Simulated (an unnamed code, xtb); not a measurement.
One start, two levels: BH3(SMe2) (intended: bonds 3 B–H, 1 B–S, 6 C–H, 2 C–S), torsions set: B1-S6-C5-H8 = -60 deg, B1-S6-C7-H11 = 90 deg.

```xyz
13

B     -0.0789     1.7285    -0.1155
H      0.8817     2.2349    -0.5919
H     -0.8948     1.3798    -0.9078
H     -0.5142     2.3150     0.8166
C      1.0783    -0.8603    -0.8450
S      0.6182     0.0528     0.6586
C     -0.9278    -0.8294     1.0431
H      0.1981    -1.0028    -1.4655
H      1.5236    -1.8119    -0.5703
H      1.8036    -0.2504    -1.3753
H     -1.2236    -1.4301     0.1883
H     -1.6846    -0.0771     1.2414
H     -0.7799    -1.4488     1.9234
```
Charge 0, spin multiplicity 1.

With GFN2-xTB as run in xtb the first stationary point (minimum) lies 6.81 kJ/mol below the start; the intended bonds are there; point group Cs.

Q: What does PBE0/def2-TZVP, restricted (unnamed code) give from the same start?

A: The same connectivity: the first stationary point (minimum) lies 14.24 kJ/mol below the start; the intended bonds are there; point group Cs.
Distances (Å): B1–H2 1.210, B1–H3 1.212, B1–H4 1.210, B1–S6 1.926, C5–S6 1.789, C5–H8 1.090, C5–H9 1.090, C5–H10 1.089, S6–C7 1.789, C7–H11 1.091, C7–H12 1.090, C7–H13 1.090; angles (°): H2–B1–H3 115.0, H2–B1–H4 113.5, H2–B1–S6 103.1, H3–B1–H4 115.0, H3–B1–S6 105.3, H4–B1–S6 103.1, S6–C5–H8 109.4, S6–C5–H9 110.2, S6–C5–H10 106.7, H8–C5–H9 111.3, H8–C5–H10 109.4, H9–C5–H10 109.7, B1–S6–C5 103.6, B1–S6–C7 103.6 (the first ones only).  Bonds are judged by distance (1.2 times the sum of covalent radii, 1.32 for bridging hydrogen, 1.5 where pieces are held stiffly; atoms across a flat four-ring of two O, N, S or halogen bridges, and doubly bridged s-block atoms, are not joined).
